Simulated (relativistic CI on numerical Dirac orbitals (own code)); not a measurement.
Sensitivity of the levels of Sg40+ to α and to the nuclear radius

Method of calculation: Dirac-Coulomb-Breit CI, separate exchange-only KLI orbitals for each configuration, derivatives by finite differences, unscaled Slater integrals, QED left out (own radial code, finite nucleus).

Configurations in the expansion (outside the closed core [Kr] 4d10 4f14): 5s2 5p4, 5s 5p5, 5s2 5p3 5d, 5p6, 5s2 5p2 5d2, 5s2 5p3 5f, 5s 5p4 5d, 5s2 5p2 5f2. Levels of other configurations are missing.

With x = (α/α₀)² − 1 an excitation energy changes as ω = ω₀ + qx; K = 2q/ω₀ is the relative enhancement. Terms are leading LS components, so labels can repeat. The field-shift factor is F = δν/δ⟨r²⟩ for the transition from the lowest level.

Lowest level 5s2 5p4 3P_2.

```csv
Level,ω₀ (cm⁻¹),q (cm⁻¹),K,F (GHz/fm²)
5s2 5p4 1S_0,59625,2205,0.074,6.61
5s2 5p3 5d 3D°_2,1209887,64020,0.106,181
5s2 5p3 5d 3P°_0,1228316,63670,0.104,190
5s2 5p3 5d 3D°_1,1236009,73350,0.119,128
5s2 5p3 5d 3F°_3,1237193,66680,0.108,194
5s2 5p4 3P_1,1442526,2.368e+06,3.28,-3090
5s2 5p3 5d 3F°_4,1468013,318700,0.434,252
5s2 5p4 1D_2,1470203,2.36e+06,3.21,-3080
5s2 5p3 5d 3D°_2,1501725,344800,0.459,90.9
5s2 5p3 5d 3D°_3,1577064,331200,0.42,230
5s2 5p3 5d 3D°_1,1599126,335200,0.419,198
5s 5p5 3P°_2,2291304,2.566e+06,2.24,-16000
5s 5p5 1P°_1,2379155,2.556e+06,2.15,-15300
5s2 5p2 5d2 3F_2,2420842,151800,0.125,262
5s2 5p2 5d2 3P_0,2477626,157100,0.127,253
5s2 5p3 5d 3F°_2,2627781,2.437e+06,1.86,-2900
5s2 5p3 5d 3D°_1,2628631,2.441e+06,1.86,-3100
5s2 5p3 5d 5D°_0,2634761,2.447e+06,1.86,-2950
5s2 5p3 5d 3G°_3,2654065,2.437e+06,1.84,-2890
5s2 5p3 5d 3G°_4,2680318,2.429e+06,1.81,-2890
5s2 5p2 5d2 3F_3,2707811,421200,0.311,277
5s2 5p3 5d 3F°_2,2719204,2.436e+06,1.79,-2930
5s2 5p2 5d2 1G_4,2731524,406100,0.297,290
```

At this charge energies of transitions that change n are usually good to better than 1 %, and those within a shell (Δn = 0) to a few per cent.
